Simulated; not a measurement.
Species: Np4+. Configuration: [Rn] 5f3.

All-electron calculation, Dirac Kohn-Sham, PBEsol, spin-unpolarised, spherical densities, finite nucleus; open shells fill j = l - 1/2 first; Fermi nuclear charge, rms radius 5.7436 fm. Program: a radial shooting solver on a logarithmic mesh with Libxc functionals.

Energy parts (eV):
total: -785059.99
kinetic: 965515.38
electron-nucleus: -2026438.14
Hartree: 288917.78
exchange-correlation: -13055.00

Orbitals (lengths in bohr, moments of r in powers of bohr; r(max) is where P^2 peaks):
orbital  occ.  eigenvalue (eV)    r(max)
1s1/2       2        -118736.2  0.007975
2s1/2       2        -22301.47   0.04779
2p1/2       2        -21539.58   0.03398
2p3/2       4        -17503.12   0.04304
3s1/2       2        -5679.720    0.1349
3p1/2       2        -5327.426    0.1247
3p3/2       4        -4394.866    0.1427
3d3/2       4        -3829.425    0.1096
3d5/2       6        -3641.218    0.1144
4s1/2       2        -1485.903    0.3001
4p1/2       2        -1325.607    0.2958
4p3/2       4        -1081.022    0.3306
4d3/2       4        -823.7775    0.3181
4d5/2       6        -778.9169    0.3281
4f5/2       6        -440.5992    0.2782
4f7/2       8        -428.7955    0.2826
5s1/2       2        -362.6763    0.6217
5p1/2       2        -299.6637    0.6387
5p3/2       4        -240.7547    0.7106
5d3/2       4        -147.8651    0.7657
5d5/2       6        -139.0545    0.7891
5f5/2       3         -41.7163    0.9953
5f7/2       0         -40.6155     1.013
6s1/2       2         -86.4126     1.311
6p1/2       2         -67.3864     1.420
6p3/2       4         -56.7257     1.598

The highest occupied level is 5f5/2 at -41.716 eV. Summed over all electrons, <r^2> = 47.07 bohr^2, which gives a Langevin (diamagnetic) susceptibility term of -37.3 x 10^-6 cm^3/mol. The electron density at the nucleus is 6.745e+06 e/bohr^3. For comparison, the ionisation energy in NIST's Atomic Spectra Database is 48 eV (theoretical). In exact Kohn-Sham theory the highest level is minus the ionisation energy, but local and semilocal functionals leave it too shallow, through self-interaction and a potential that decays too fast; potentials with the right tail come closer.

Beside tabulated values, note that spin-unpolarised runs miss the spin-polarisation part of the exchange energy of open shells.

Time and hardware: the calculation behind this needed 0.34 s on one thread (processor not recorded).
